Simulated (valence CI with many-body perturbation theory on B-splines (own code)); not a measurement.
Results of a calculation; reference values are marked as such.
**Db XXXV: magnetic and hyperfine properties of the levels**

Method: valence CI with perturbative core correlation (CI+MBPT): three valence electrons over a frozen Dirac-Fock core [Xe] 4f14, a basis of 7 s, 7 p, 8 d, 6 f, 4 g, 1 h functions for each j, with the one-electron correlation potential Σ1, the two-electron term Σ2, the three-electron term Σ3, Breit, model QED; selected CI, second order for the rest, scaled by the run's own slope (own B-spline code, finite nucleus).

The last digits are not significant, and no measured levels were compared; by estimate large intervals hold to a few tenths of a per cent, small ones and those within an open d or f shell to about a per cent. The list stops below the first excitations out of the core.

A/g_I is the dipole constant over the nuclear g factor μ/I (μ in nuclear magnetons, uniformly magnetised nucleus), B/Q the quadrupole constant per barn. Both hold the static response of the core; the bare values leave it out. Large factors of s and p1/2 electrons are usually good to 5 to 10 %; those of open d and f shells near neutrality can be off by tens of per cent, and small factors of p3/2, d and f electrons come from cancelling terms and can be off by a factor of two or in sign, in half-filled shells by more. B is blank for J = 1/2, where it vanishes, and for nearly pure S terms. Energies count from the lowest level.

Levels are named by their leading jj configuration (3d3/2^4 stands for four electrons in 3d with j = 3/2), which in mixed levels can hold well under half, so a name can repeat and another be missing. Letters in brackets count levels of one name in rising energy.

| Level | E (cm⁻¹) | g | A/g_I (MHz) | A/g_I bare | B/Q (MHz/b) | B/Q bare |
| --- | --- | --- | --- | --- | --- | --- |
| (5d3/2^3) J=3/2 | 0 | 0.743 | 28700 | 27600 | -22200 | -20600 |
| (5d3/2^2 5d5/2) J=5/2 [a] | 196180 | 1.062 | 14200 | 15300 | -12200 | -11500 |
| (5d3/2^2 5d5/2) J=3/2 | 208580 | 1.169 | 10100 | 12100 | -2980 | -2700 |
| (5d3/2^2 5d5/2) J=7/2 | 221280 | 1.039 | 15900 | 16900 | 8630 | 7610 |
| (5d3/2^2 5d5/2) J=9/2 | 221400 | 1.034 | 16400 | 17500 | 22100 | 19700 |
| (5d3/2^2 5d5/2) J=1/2 | 221420 | 1.802 | -19900 | -13800 |  |  |
| (5d3/2^2 5d5/2) J=5/2 [b] | 275090 | 1.224 | 7700 | 10100 | 35800 | 32500 |
| (5d3/2 5d5/2^2) J=7/2 [a] | 413310 | 1.136 | 10400 | 11800 | -4440 | -4210 |
| (5d3/2 5d5/2^2) J=9/2 | 425770 | 1.136 | 11200 | 12800 | 4290 | 3470 |
| (5d3/2 5d5/2^2) J=3/2 [a] | 434560 | 1.110 | 13000 | 14700 | -20000 | -18200 |
| (5d3/2 5d5/2^2) J=1/2 | 441410 | 1.529 | -10600 | -7030 |  |  |
| (5d3/2 5d5/2^2) J=5/2 [a] | 442760 | 1.324 | 490 | 3010 | 23100 | 21000 |
| (5d3/2 5d5/2^2) J=11/2 | 447980 | 1.088 | 13400 | 14700 | 42600 | 38900 |
| (5d3/2 5d5/2^2) J=5/2 [b] | 465510 | 1.084 | 14500 | 16000 | -8450 | -7720 |
| (5d3/2 5d5/2^2) J=7/2 [b] | 466110 | 1.085 | 13900 | 15300 | 9290 | 8770 |
| (5d3/2 5d5/2^2) J=3/2 [b] | 511830 | 0.866 | 25300 | 25400 | 28500 | 26100 |
| (5d5/2^3) J=9/2 | 642530 | 1.174 | 8420 | 10100 | 2030 | 1910 |
| (5d5/2^3) J=3/2 | 670990 | 1.162 | 8770 | 10300 | 932 | 865 |
| (5d5/2^3) J=5/2 | 694810 | 1.176 | 8400 | 10100 | 1820 | 1700 |

Time and hardware: the run behind this needed 53 s on one thread of Intel Xeon at 2.3 GHz. The host was shared with other jobs, which can slow a run.
